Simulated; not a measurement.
Reactions of ClFGeH2S (`[F][GeH]([SH])[Cl]`).

Isolated molecules relaxed with PBE0-D4/def2-TZVP; ΔE leaves out vibrations. CCSD(T)/CBS is the MP2 limit (def2-TZVPP, def2-QZVPP) plus CCSD(T) − MP2 in def2-TZVPP, frozen cores. This one scheme is used for every species, atoms too. Functionals use def2-TZVPP. No spin–orbit coupling; open shells (•) take unrestricted orbitals. For Ge outer-core shells are correlated without core-valence functions, so the limit isn't a true one: a few kJ/mol of doubt a bond, and 10 to 20 or more in all where bonds break to atoms. Scalar relativity is left out up to krypton. One conformer a species, not always the lowest.

```tsv
reaction	r2SCAN-D4 (eV)	CCSD/CBS(def2) (eV)	CCSD(T)/CBS(def2) (eV)
`[F][GeH]([SH])[Cl]` + `N=C=O` → `O=C=[N][GeH]([F])[Cl]` + H₂S	0.08	-0.02	0.00
`[F][GeH]([SH])[Cl]` + HCl → `[SH][GeH]([Cl])[Cl]` + H–F	-0.04	-0.10	-0.12
`[F][GeH]([SH])[Cl]` → H–F + `[SH][Ge][Cl]`	1.23	1.08	1.06
`[F][GeH]([SH])[Cl]` → `[F][Ge]([SH])[Cl]`• + H•	3.50	3.83	3.82
`[F][GeH]([SH])[Cl]` + `NB(N)O[SiH3]` → `[NH2][GeH]([F])[Cl]` + `NB(S)O[SiH3]`	0.56	0.53	0.51
`[F][GeH]([SH])[Cl]` + H₂ → `[F][GeH2][Cl]` + H₂S	0.39	0.28	0.33
`[F][GeH]([SH])[Cl]` + CH₃OH → `C[O][GeH]([SH])[Cl]` + H–F	0.26	0.19	0.15
`[F][GeH]([SH])[Cl]` + `C[CH]1[CH2][GeH2]1` → `[CH3][GeH]([F])[Cl]` + `S[CH]1[CH2][GeH2]1`	0.57	0.52	0.52
`[F][GeH]([SH])[Cl]` + CH₄ → `[CH3][GeH]([SH])[Cl]` + H–F	0.80	0.65	0.63
`[F][GeH]([SH])[Cl]` + CH₃OH → `C[O][GeH]([F])[SH]` + HCl	0.33	0.31	0.29
```

Largest T1 diagnostic: 0.018, for `N=C=O`.

Wall times of runs on species here (2 to 12 atoms): PBE0-D4/def2-TZVPP single point (22 runs), 0.05 to 7 s each on 2 to 4 threads; PBE0-D4/def2-TZVP vibrational analysis (18 runs), 0.15 s to 4.4 min each on 2 to 4 threads, plus one NVIDIA H100 GPU for 3 of the runs. They ran on various AMD EPYC and Arm Neoverse processors (where recorded). Some hosts and some GPUs were shared, so the times are rough. The program was a development build.
